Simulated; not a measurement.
CaF2, charge -1, doublet, geometry from GFN2-xTB (such geometries of metal compounds can be far from the true shape) (a state made from the parent by changing its charge; the spin is typed, not shown lowest) (a gas-phase anion, which may not be bound at this level); the program with R2SCAN/STO-3G.

Starting point, a job that works:

Here is a job for the program.
Input:
```yaml
crystal:
  periodic: [false, false, false]
  atoms:
    - {symbol: Ca, position_ang: [0.00000000, 0.00000000, 0.00000000]}
    - {symbol: F, position_ang: [0.00000000, 0.00000000, 1.88609121]}
    - {symbol: F, position_ang: [-0.00000000, -0.00000000, -1.88609121]}
basis:
  gaussian:
    orbitals: STO-3G
hamiltonian:
  xc: r2scan
total_charge: -1
magnetization: {spin_polarized: true, initial_magnetization: 1}
```

It converges to -867.16460 Eh.

Edit:
Input:
```diff
-    - {symbol: F, position_ang: [0.00000000, 0.00000000, 1.88609121]}
-    - {symbol: F, position_ang: [-0.00000000, -0.00000000, -1.88609121]}
+    - {symbol: F, position_ang: [0.00000000, 0.00000000, 3.56419583]}
+    - {symbol: F, position_ang: [-0.00000000, -0.00000000, -3.56419583]}
 basis:
```

Question: What does the program do after this edit?

Answer: Coordinates in bohr were typed under position_ang. The run ends without an error, but with the wrong result: -867.12417 Eh against -867.16460 Eh for the correct input (25.37 kcal/mol). Signs: <S^2> 0.93 in place of 0.76.

Edit:
```diff
 magnetization: {spin_polarized: true, initial_magnetization: 1}
+kpoints:
+  mp_grid: {grid: [1, 1, 1]}
```

Question: Predict the outcome of the edited job.

Answer: A plane-wave key was typed in a Gaussian-basis run. The program stops before any SCF cycle: `Error: invalid value for 'basis.gaussian': such a run doesn't read kpoints; remove what it names`.

Edit:
```diff
 total_charge: -1
-magnetization: {spin_polarized: true, initial_magnetization: 1}
```

Question: What does the program do after this edit?

Answer: The magnetization block was left out for an open shell. The run ends without an error, but with the result of another method (restricted open-shell): -867.16390 Eh against -867.16460 Eh for the correct input (0.441 kcal/mol). Signs: <S^2> 0.75 in place of 0.76.

Edit:
```diff
   atoms:
-    - {symbol: Ca, position_ang: [0.00000000, 0.00000000, 0.00000000]}
+    - {symbol: Ca, position: [0.00000000, 0.00000000, 0.00000000]}
```

Question: What happens when this is run?

Answer: position was typed without its unit. The program stops before any SCF cycle: `Error: invalid value for 'crystal.atoms': an atom of a molecule in open space has symbol and position_ang alone`.
